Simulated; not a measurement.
`[NH2][Zn][SiH2]F` + HI → `F[SiH2]I` + `[NH2][ZnH]` at 700 K and 1 bar (cleavage of the Si–Zn bond).

Isolated molecules relaxed with PBE0-D4/def2-TZVP; ΔE leaves out vibrations. CCSD(T)/CBS is the MP2 limit (def2-TZVPP, def2-QZVPP) plus CCSD(T) − MP2 in def2-TZVPP, frozen cores. Elements past krypton have def2 core potentials. For I outer-core shells are correlated without core-valence functions, which leaves a few kJ/mol of doubt a bond. Scalar relativity is left out up to krypton. Each species was taken in one conformer, which may not be the lowest.

| species | CCSD(T)/CBS energy (Eh) | H − E (kJ/mol) | S (J/(mol·K)) |
| --- | --- | --- | --- |
| `[NH2][Zn][SiH2]F` | -2224.42760 | 187.7 | 462.6 |
| HI | -298.03592 | 34.6 | 231.7 |
| `F[SiH2]I` | -687.61044 | 98.6 | 364.4 |
| `[NH2][ZnH]` | -1834.88092 | 121.1 | 319.1 |

H − E and S are ideal-gas, rigid-rotor, harmonic terms from PBE0-D4/def2-TZVP, for one conformer and one mirror image of each species. 1 Eh = 2625.50 kJ/mol, R = 8.31446 J/(mol·K).

Q: By hand: ΔE, ΔH, ΔS and ΔG.

A: ΔE = (-687.61044) + (-1834.88092) − (-2224.42760) − (-298.03592) = -0.02784 Eh = -73.1 kJ/mol. Δ(H − E) = 98.6 + 121.1 − 187.7 − 34.6 = -2.6, so ΔH = -75.7 kJ/mol. ΔS = 364.4 + 319.1 − 462.6 − 231.7 = -10.8 J/(mol·K). ΔG = -75.7 − 700 × (-10.8)/1000 = -68.1 kJ/mol.

Q: By hand: the equilibrium constant, and the temperature at which ΔG would vanish if ΔH and ΔS stayed fixed.

A: log₁₀ K = −ΔG/(RT ln 10) = 5.1. ΔG = 0 at ΔH/ΔS = 7009 K, far beyond where these terms or the molecules hold.

The number of gas molecules stays the same, so ΔS is small and ΔH decides. A doubt of 5 kJ/mol in ΔE shifts log₁₀ K by 0.4 here. Other conformers and mirror images would add mixing entropy, several J/(mol·K) or more a flexible species. These are equilibria of isolated gas molecules and say nothing of rates. Largest T1 diagnostic: 0.016 (customary marks: 0.02 for closed shells, 0.045 for open ones).

Wall times of runs on species here (2 to 8 atoms): PBE0-D4/def2-TZVPP single point (4 runs), 0.35 to 2.2 s each on 2 to 4 threads; CCSD(T)/def2-QZVPP single point, 2.6 s on 2 threads; CCSD(T)/def2-TZVPP single point (2 runs), 0.8 to 10 s each on 2 threads; MP2/def2-QZVPP single point, 5.5 s on 2 threads; PBE0-D4/def2-TZVP relaxation (4 runs), 2 to 37 s each on 2 to 4 threads; PBE0-D4/def2-TZVP vibrational analysis (4 runs), 3.6 to 82 s each on 2 to 4 threads. The processor was Arm Neoverse V2 (where recorded). Some hosts were shared, and the program was a development build.
